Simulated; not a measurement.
A set of 12 reactions (group exchange), with CCSD(T)/CBS values in kJ/mol:

```tsv
reaction	ΔE
`[OH][Mo]([OH])([OH])([F])([F])[F]` + `OC(Cl)Cl` → `[OH][Mo]([OH])([F])([F])([F])[Cl]` + `OC(O)Cl`	1.2
`[F][Zn][O][SiH3]` + `CCC(C)S` → `C[CH](S)[Zn][F]` + `CCO[SiH3]`	126.6
`[SiH3][SiH2]Br` + `NCCS` → `NCC([SiH3])S` + `[SiH3]Br`	6.0
`C[O][Al]([OH])[OH]` + `CCl` → `C[O][Al]([OH])[CH2]Cl` + H₂O	134.5
`BOCC` + `N=CC(F)F` → `CCOBF` + `N=CCF`	-200.2
`N[SiH2]CO` + `C#C` → `C#C[SiH2]CO` + NH₃	9.4
`OC[SiH2][AsH2]` + CH₄ → `C[SiH2][AsH2]` + CH₃OH	-8.6
`[SeH][SnH3]` + `CS[SiH3]` → `CS[SiH2][SeH]` + `[SnH4]`	13.2
`CSC(=N)BO` + `FC[SiH3]` → `OBC(F)[SiH3]` + `CSC=N`	3.5
`[SiH3]S[SiH2]S[SiH3]` + `C#[C][GeH3]` → `C#[C][GeH2][SiH3]` + `[SiH3]S[SiH2]S`	51.9
`NB(F)[TeH]` + `C#CN` → `NC#C[TeH]` + `NBF`	53.0
`CCCCCS` + `C=C` → `C=CCCCC` + CH₃SH	-5.4
```

Program: an electronic-structure code. Geometries: PBE0-D4/def2-TZVP. ΔE: electronic, gas phase. CBS: MP2 limit from def2 TZ/QZ plus the TZ coupled-cluster correction, frozen cores. This one scheme is used for every species. Functionals use def2-TZVPP. B3LYP here is the variant with VWN-RPA as its local correlation; programs differ in this. Elements past krypton have def2 core potentials. For As, Br, Ge, Mo, Se, Sn, Te outer-core shells are correlated without core-valence functions, which leaves a few kJ/mol of doubt a bond. Scalar relativity is left out up to krypton. One conformer a species, not always the lowest.

**Question.** Give the mean, mean absolute and largest difference (level minus CCSD(T)/CBS, kJ/mol) for: r2SCAN-D4, B3LYP-D4, B2PLYP, PBE, B3LYP, HF/def2-TZVPP, SCS-MP2/def2-TZVPP, CCSD/def2-TZVPP, CCSD(T)/def2-TZVPP, HF/def2-QZVPP, MP2/def2-QZVPP, SCS-MP2/def2-QZVPP, HF/CBS(def2), CCSD/CBS(def2). (Best estimate.)

**Answer.** The calculation gave: 
```tsv
level	mean	mean absolute	largest
r2SCAN-D4	-2.4	4.0	-16.5
B3LYP-D4	-2.3	4.1	-19.7
B2PLYP	-1.6	3.8	-11.3
PBE	-4.0	8.2	-31.7
B3LYP	-2.3	6.8	-23.2
HF/def2-TZVPP	1.4	6.8	22.6
SCS-MP2/def2-TZVPP	-0.7	3.2	8.8
CCSD/def2-TZVPP	-0.5	2.1	6.0
CCSD(T)/def2-TZVPP	-1.1	1.9	-5.9
HF/def2-QZVPP	1.6	7.5	23.4
MP2/def2-QZVPP	-0.8	3.7	-8.3
SCS-MP2/def2-QZVPP	0.1	3.2	8.0
HF/CBS(def2)	1.7	7.7	23.5
CCSD/CBS(def2)	0.6	2.0	3.8
```

The largest T1 diagnostic in the set is 0.025, for `[OH][Mo]([OH])([F])([F])([F])[Cl]` (customary mark 0.02).

CCSD(T)/CBS is a level of theory with its own doubt, and the functionals carry their triple-zeta basis error, so these figures describe this set and don't rank the functionals.

Wall-clock times of runs on species here (3 to 18 atoms): PBE0-D4/def2-TZVPP single point (48 runs), 0.2 to 12 s each on 2 to 4 threads, plus one NVIDIA H100 GPU for 6 of the runs; r2SCAN-D4/def2-TZVPP single point (48 runs), 0.45 to 12 s each on 2 to 4 threads, plus one NVIDIA H100 GPU for 6 of the runs; PBE0-D4/def2-TZVP relaxation (48 runs), 0.8 s to 4.3 min each on 2 to 4 threads, plus one NVIDIA H100 GPU for 7 of the runs; PBE0-D4/def2-TZVP vibrational analysis (37 runs), 0.8 s to 4.3 min each on 2 to 4 threads. They ran on various AMD EPYC, Arm Neoverse and Intel Xeon processors (where recorded). Some hosts and some GPUs were shared, so the times are rough. The program was a development build.
